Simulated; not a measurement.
Values are calculated unless marked as measured or tabulated.
Species: Md+. Configuration: [Rn] 5f13 7s1. Code: a radial shooting solver on a logarithmic mesh with Libxc functionals. Model: scalar-relativistic Kohn-Sham, LDA (Slater exchange, Perdew-Wang correlation), spin-polarised, spherical densities, finite nucleus; open shells are filled with parallel spins first (spin-orbit coupling, left out, can overturn this in heavy ions); Fermi nuclear charge, rms radius 5.89 fm (estimated from 0.836 A^(1/3) + 0.57 fm).

Local quantities along the radius. ELF = 1/(1 + alpha^2) is the electron localisation function; alpha = (tau - tau_W)/tau_unif compares the Pauli kinetic energy density with that of the uniform gas (summed over spins); 4 pi r^2 rho is in e/bohr; r v_xc is r times the local exchange-correlation potential of spin up (hartree bohr). tau is taken from the large components.

r (bohr)	ELF	alpha	4 pi r^2 rho	r v_xc
0.0009338	1.000	0.01882	33.79	-0.1341
0.001286	0.999	0.02317	48.63	-0.1684
0.001771	0.999	0.03001	67.97	-0.2095
0.002439	0.998	0.04156	91.34	-0.2573
0.003332	0.996	0.06205	115.8	-0.3091
0.004588	0.989	0.1043	137.9	-0.3646
0.006319	0.961	0.2003	150.2	-0.4175
0.008632	0.845	0.4276	147.8	-0.4611
0.01189	0.533	0.9364	135.4	-0.4986
0.01637	0.336	1.406	131.9	-0.5504
0.02254	0.484	1.032	157.3	-0.6499
0.0308	0.719	0.6248	195.6	-0.7760
0.04241	0.695	0.6625	198.7	-0.8690
0.05841	0.392	1.244	165.9	-0.9123
0.0798	0.462	1.079	175.7	-1.034
0.1099	0.700	0.6548	199.0	-1.201
0.1513	0.425	1.163	146.6	-1.212
0.2084	0.462	1.080	137.4	-1.324
0.2847	0.711	0.6380	141.2	-1.487
0.3921	0.372	1.300	73.17	-1.341
0.54	0.495	1.009	53.79	-1.362
0.7377	0.606	0.8066	45.16	-1.444
1.016	0.453	1.100	25.65	-1.357
1.399	0.508	0.9838	13.67	-1.247
1.927	0.393	1.242	5.336	-1.051
2.632	0.160	2.288	1.515	-0.8344
3.625	0.262	1.680	0.4495	-0.6826
4.991	0.631	0.7645	0.1139	-0.5081
6.819	0.643	0.7457	0.01242	-0.2867
9.391	0.170	2.208	0.0003337	-0.1043

On this mesh the ELF has minima near r = 0.016, 0.069, 0.18, 0.46, 1.0, 3.1 bohr, which separate the shells, and maxima near 0.036 (0.75), 0.11 (0.70), 0.28 (0.71), 0.63 (0.63), 1.4 (0.51), 5.9 (0.69).

Self-consistent cycle (total energy in hartree, residual of the potential): 1: -35578.45316, 2e+01; 2: -35591.98163, 9e+00; 3: -35592.02178, 2e+00; 4: -35591.09897, 5e-01; 5: -35591.17540, 1e-01; 6: -35591.17154, 2e-02; 7: -35591.17281, 8e-03; 8: -35591.17283, 1e-04; 9: -35591.17285, 2e-05; 10: -35591.17285, 2e-05; 11: -35591.17285, 2e-06; 12: -35591.17285, 5e-06; 13: -35591.17285, 3e-07; 14: -35591.17285, 4e-08; 15: -35591.17285, 1e-09.

The calculation behind this needed 0.46 s on one thread of Arm Neoverse N1. The host was shared with other jobs.
